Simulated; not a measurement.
Co IV, 24 electrons, occupied as [Ar] 3d6. Method: scalar-relativistic Kohn-Sham, PBE, spin-polarised, spherical densities, point nucleus; open shells are filled with parallel spins first; computed with a radial shooting solver on a logarithmic mesh with Libxc functionals.

Normalised radial functions P(r) = r R(r), r in bohr:

```
   r/bohr * 3s down, o 3p up, + 3d down (the largest magnitude, 1.27, reaches the edge; | marks zero, & curves that meet)
 0.003821                             & *
 0.004309                             &  *
 0.004858                             &  *
 0.005477                             &  *
 0.006176                             &   *
 0.006963                             &   *
 0.007851                             &   *
 0.008852                             &    *
 0.009981                             &    *
  0.01125                             +o    *
  0.01269                             +o    *
  0.01431                             +o     *
  0.01613                             +o     *
  0.01819                             +o     *
   0.0205                             + o     *
  0.02312                             + o     *
  0.02607                             + o     *
  0.02939                             +  o    *
  0.03314                             +  o    *
  0.03736                             +   o   *
  0.04212                             +    o *
   0.0475                             +     &
  0.05355                             +    * o
  0.06038                             |+ *    o
  0.06808                             |&       o
  0.07676                            *|+        o
  0.08724                         *   |+         o
  0.09836                       *     | +         o
   0.1109                    *        | +          o
    0.125                  *          |  +         o
    0.141                *            |   +        o
    0.159               *             |    +       o
   0.1792               *             |     +     o
   0.2021               *             |      +  o
   0.2278                  *          |      o +
   0.2569                     *       |  o       +
   0.2896                          * o|           +
   0.3266                        o    | *           +
   0.3682                   o         |       *       +
   0.4151              o              |             *   +
   0.4681          o                  |                  &
   0.5278      o                      |                   +   *
    0.595    o                        |                    +    *
   0.6709   o                         |                    +     *
   0.7564    o                        |                    +    *
   0.8529      o                      |                   +   *
   0.9616         o                   |                  +*
    1.084            o                |               *+
    1.222               o             |           *  +
    1.378                   o         |        *   +
    1.554                      o      |     *    +
    1.752                        o    |  *     +
    1.976                          o  | *    +
    2.228                           o |*   +
    2.511                            o*   +
    2.832                             & +
    3.193                             & +
      3.6                             &+
```

3s down: eigenvalue -137.74 eV, 2 radial nodes at r = 0.0731, 0.313 bohr, <r> = 0.770 bohr, 90 % of the charge inside 1.15 bohr. 3p up: eigenvalue -105.59 eV, 1 radial node at r = 0.284 bohr, <r> = 0.803 bohr, 90 % of the charge inside 1.23 bohr. 3d down: eigenvalue -42.404 eV, 0 radial nodes, <r> = 0.960 bohr, 90 % of the charge inside 1.63 bohr.

Run time: the calculation behind this needed 0.11 s (wall time) on one thread (processor not recorded).
